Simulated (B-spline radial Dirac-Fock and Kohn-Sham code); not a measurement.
# Ionisation of each subshell: Cf²⁶⁺

System: californium as Cf²⁶⁺, configuration 1s2 2s2 2p6 3s2 3p6 3d10 4s2 4p6 4d10 4f14 5s2 5p6 5d4; nuclear rms radius 5.8435 fm (A = 251).

Input file task.json (cfg lists n, l and occupation; rrms is the nuclear radius in fm):

```json
{"items": [{
  "Z": 98,
  "q": 26,
  "cfg": [[1, 0, 2], [2, 0, 2], [2, 1, 6], [3, 0, 2], [3, 1, 6], [3, 2, 10], [4, 0, 2], [4, 1, 6], [4, 2, 10], [4, 3, 14], [5, 0, 2], [5, 1, 6], [5, 2, 4]],
  "A": 251,
  "rrms": 5.8435,
  "do": ["binding"]
}]}
```

Command: `python xray_run.py task.json out`

Model: Dirac-Fock energy differences between relaxed states, corrected for Breit and QED terms. Program: an atomic code on a B-spline grid. Correlation and solid-state effects are left out. Energies are counted from the vacuum level.

All terms are in eV, carry their sign (relaxation lowers the binding energy) and add up to the binding energy; ⟨r⟩ is the mean radius of the orbital in the initial state.

```
subshell  −ε (Koopmans)  relaxation    Gaunt  retardation      QED  binding energy  ⟨r⟩ (bohr)
      1s       136664.2      -97.61  -665.31        64.90  -321.65        135644.6       0.012
      2s        26914.2      -53.28   -84.07         6.74   -55.54         26728.1       0.051
   2p1/2        26010.4      -59.57  -140.52        12.62    -6.17         25816.8       0.041
   2p3/2        20738.7      -52.15   -85.93        21.20    -7.66         20614.2       0.052
      3s         7523.5      -25.66   -17.42         1.47   -13.05          7468.8       0.133
   3p1/2         7111.3      -27.38   -28.70         2.09    -1.85          7055.5       0.125
   3p3/2         5863.3      -23.48   -17.11         4.44    -2.12          5825.1       0.145
   3d3/2         5224.9      -27.28   -12.92         1.32     0.85          5186.9       0.124
   3d5/2         4983.1      -26.03    -9.21         1.44     0.27          4949.6       0.130
      4s         2517.1       -7.76    -4.44         0.40    -3.58          2501.7       0.287
   4p1/2         2325.9       -8.00    -7.26         0.52    -0.43          2310.8       0.285
   4p3/2         1983.2       -6.29    -4.01         1.15    -0.52          1973.5       0.321
   4d3/2         1681.2       -6.75    -2.53         0.24     0.26          1672.4       0.315
   4d5/2         1619.0       -6.27    -1.61         0.28     0.11          1611.5       0.325
   4f5/2         1223.2       -7.25    -0.37        -0.05     0.25          1215.8       0.308
   4f7/2         1206.2       -6.98     0.06        -0.04     0.19          1199.5       0.312
      5s         1055.8       -1.15    -1.32         0.12    -1.04          1052.4       0.569
   5p1/2          969.7       -1.15    -2.04         0.15    -0.11           966.6       0.581
   5p3/2          870.5       -0.85    -1.14         0.34    -0.14           868.7       0.641
      5d          735.8       -0.72    -0.50         0.08     0.05           734.8       0.688
```

For the deepest level, K (1s), the Breit terms make up -0.443 % of the binding energy, QED -0.237 % and orbital relaxation -0.072 %.

Spin-orbit splittings: 2p 5202.6 eV, 3p 1230.4 eV, 3d 237.3 eV, 4p 337.2 eV, 4d 60.95 eV, 4f 16.36 eV, 5p 97.88 eV.

Going to the tabulated ground configuration of the next ion removes an electron from O4,5 (5d), computed at 734.8 eV. NIST lists 744 ± 4 eV as the ionisation energy of this species (theoretical), +9.23 eV from the computed value. Where a p, d or f shell is open in either ion the computed value averages over both j values and all terms, while the table refers to the lowest levels; that difference holds spin-orbit splitting (largest in heavy or highly charged ions), term energies where several electrons share open shells, and correlation, and it can reach 10 % or more.
